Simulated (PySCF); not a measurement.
Molecule: SMILES O=[N+]([O-])C1CCCC1, C₅H₉NO₂.

Geometry:
```csv
atom,x (Å),y (Å),z (Å)
O1,1.679,0.979,-1.360
N2,1.989,0.313,-0.397
O3,3.106,-0.066,-0.140
C4,0.889,-0.133,0.532
C5,0.080,-1.234,-0.171
C6,-1.083,-0.494,-0.824
C7,-1.455,0.542,0.234
C8,-0.107,1.005,0.811
H9,1.430,-0.496,1.413
H10,-0.295,-1.918,0.607
H11,0.694,-1.834,-0.859
H12,-0.736,0.006,-1.741
H13,-1.914,-1.162,-1.094
H14,-2.047,1.377,-0.167
H15,-2.061,0.066,1.022
H16,-0.159,1.223,1.887
H17,0.241,1.916,0.306
```

Geometry PBE0-D3(BJ)/def2-SVP throughout; GIAO in PySCF 2.14.0 with density-fitted response routines, gas phase, one conformer, non-relativistic; equivalent atoms averaged; basis pcSseg-1.

Problem. How do the absolute shieldings σ depend on the functional? (a selection of nuclei; ppm; last column core-seconds on 1 thread of an Arm Neoverse V1, shared host; the GGAs took longer than the global hybrids here, which isn't the general rule, and the cause wasn't traced)

Solution. 
```csv
functional,kind,O3,O1,N2,C5/C8,H9,H11/H17,H12/H14,H10/H16,H13/H15,core-s
BLYP,GGA,-347.8,-292.4,-156.6,136.3,26.78,29.14,29.31,29.45,29.86,37
BP86,GGA,-336.1,-283.2,-146.4,141.4,26.67,29.03,29.21,29.34,29.75,37
KT3,GGA,-306.1,-257.0,-128.8,145.5,26.82,29.10,29.30,29.43,29.82,37
PBE0,global hybrid,-353.0,-300.6,-167.3,148.5,26.75,29.12,29.25,29.44,29.80,22
WP04,global hybrid,-378.3,-334.2,-184.0,133.9,27.09,29.42,29.59,29.77,30.13,22
wB97X-D,range-separated hybrid,-355.2,-304.0,-174.6,149.0,26.90,29.27,29.38,29.59,29.94,29
```

Problem. Which nucleus among those listed moves most, in ppm?

Solution. O1 (oxygen bonded to N): from -334.2 ppm with WP04 to -257.0 ppm with KT3. The smallest spread is 0.37 ppm, at H13/H15. Proton shifts span only some 12 ppm, so a few tenths of a ppm matter as much there as several ppm in carbon.
